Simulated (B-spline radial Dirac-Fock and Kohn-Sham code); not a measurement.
Characteristic X-ray lines: Th⁶⁹⁺

System: Th⁶⁹⁺, configuration 1s2 2s2 2p6 3s2 3p6 3d3.

The run's input, task.json:

```json
{"items": [{
  "Z": 90,
  "q": 69,
  "cfg": [[1, 0, 2], [2, 0, 2], [2, 1, 6], [3, 0, 2], [3, 1, 6], [3, 2, 3]],
  "A": 232,
  "rrms": 5.7848,
  "do": ["binding"]
}]}
```

Run with: `python xray_run.py task.json out`

Method: Dirac-Fock energy differences between relaxed states, corrected for Breit and QED terms. Computed with a radial B-spline solver. A line energy is the difference of two single-hole energies; the list is a selection of electric-dipole transitions between resolved j subshells. No correlation.

```tsv
line	energy (eV)	wavelength (Å)
K-M3	106429.4	0.11649
K-M2	105541.8	0.11747
K-L3	93515.0	0.13258
K-L2	90075.3	0.13765
L1-M3	17092.1	0.72539
L1-M2	16204.5	0.76512
L2-M1	15158.9	0.81790
L3-M1	11719.1	1.0580
```
